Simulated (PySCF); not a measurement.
Isomers of C5H13FSi2, mass 148.054 u with the commonest isotopes. Method used: PBE0/pcSseg-1 in PySCF (dipole) on a GFN2-xTB geometry, gas phase. One conformer each, none proved a minimum here; rigid rotors.

Question: Order these by rotational constant C, smallest first.
A. `[CH3:1][CH2:2][SiH2:3][CH2:4]/[CH:5]=[C:6](/[F:7])[SiH3:8]` with C1–C2–Si3–C4 178°, C2–Si3–C4–C5 -61°, Si3–C4–C5–C6 108°
B. `[CH3:1][CH2:2][Si@@H:3]1[CH2:4][Si@H:5]([CH3:6])[C@@H:7]1[F:8]` with C1–C2–Si3–C4 46°, C2–Si3–C4–Si5 -108°, Si3–C4–Si5–C6 107°, C4–Si5–C7–F8 128°, C2–Si3–C7–Si5 110°
C. `[CH3:1][Si@@H:2]1[CH2:3][C@@H:4]([F:5])[CH2:6][C@H:7]1[SiH3:8]` with C1–Si2–C3–C4 -107°, Si2–C3–C4–F5 -157°, C3–C4–C6–C7 52°, C4–C6–C7–Si8 -168°
D. `[CH3:1]/[C:2]([CH2:3][SiH3:4])=[C:5](/[SiH3:6])[CH2:7][F:8]` with C1–C2–C3–Si4 -79°, C2–C5–C7–F8 -166°

Answer: A (622.5 MHz), D (637.1 MHz), C (701.8 MHz), B (1023 MHz).

Question: Order these by rotational constant B, largest first.
A. `[CH3:1][Si@@H:2]1[CH2:3][C@@H:4]([F:5])[CH2:6][C@H:7]1[SiH3:8]` with C1–Si2–C3–C4 -107°, Si2–C3–C4–F5 -157°, C3–C4–C6–C7 52°, C4–C6–C7–Si8 -168°
B. `[CH3:1]/[C:2]([CH2:3][SiH3:4])=[C:5](/[SiH3:6])[CH2:7][F:8]` with C1–C2–C3–Si4 -79°, C2–C5–C7–F8 -166°
C. `[CH3:1][CH2:2][SiH2:3][CH2:4]/[CH:5]=[C:6](/[F:7])[SiH3:8]` with C1–C2–Si3–C4 178°, C2–Si3–C4–C5 -61°, Si3–C4–C5–C6 108°

Answer: A (1073 MHz), B (810.6 MHz), C (672.6 MHz).

Question: Order these by rotational constant A, largest first.
A. `[CH3:1][Si@@H:2]1[CH2:3][C@@H:4]([F:5])[CH2:6][C@H:7]1[SiH3:8]` with C1–Si2–C3–C4 -107°, Si2–C3–C4–F5 -157°, C3–C4–C6–C7 52°, C4–C6–C7–Si8 -168°
B. `[CH3:1][CH2:2][SiH2:3][CH2:4]/[CH:5]=[C:6](/[F:7])[SiH3:8]` with C1–C2–Si3–C4 178°, C2–Si3–C4–C5 -61°, Si3–C4–C5–C6 108°
C. `[CH3:1][CH2:2][Si@@H:3]1[CH2:4][Si@H:5]([CH3:6])[C@@H:7]1[F:8]` with C1–C2–Si3–C4 46°, C2–Si3–C4–Si5 -108°, Si3–C4–Si5–C6 107°, C4–Si5–C7–F8 128°, C2–Si3–C7–Si5 110°
D. `[CH3:1]/[C:2]([CH2:3][SiH3:4])=[C:5](/[SiH3:6])[CH2:7][F:8]` with C1–C2–C3–Si4 -79°, C2–C5–C7–F8 -166°

Answer: D (2014 MHz), B (1869 MHz), C (1707 MHz), A (1582 MHz).

| SMILES | point group | Ia (u·Å²) | Ib (u·Å²) | Ic (u·Å²) | κ | μa (D) | μb (D) | μc (D) |
| --- | --- | --- | --- | --- | --- | --- | --- | --- |
| C/C(C[SiH3])=C(/[SiH3])CF | C1 | 250.91 | 623.49 | 793.24 | -0.75 | 1.90 | 1.65 | 0.33 |
| C[Si@@H]1C[C@@H](F)C[C@H]1[SiH3] | C1 | 319.37 | 470.90 | 720.13 | -0.16 | 1.15 | 1.51 | 0.81 |
| CC[Si@@H]1C[Si@H](C)[C@@H]1F | C1 | 296.07 | 473.97 | 493.97 | -0.87 | 0.01 | 1.07 | 1.10 |
| CC[SiH2]C/C=C(/F)[SiH3] | C1 | 270.47 | 751.39 | 811.87 | -0.92 | 1.14 | 0.23 | 1.27 |

Cost: 4 timed runs behind this (PBE0/pcSseg-1 NMR shielding; inputs of 21 atoms) needed 47 to 96 s of wall time each, on one thread of Arm Neoverse N1 or Arm Neoverse V1. The hosts were shared with other jobs, which can slow a run.
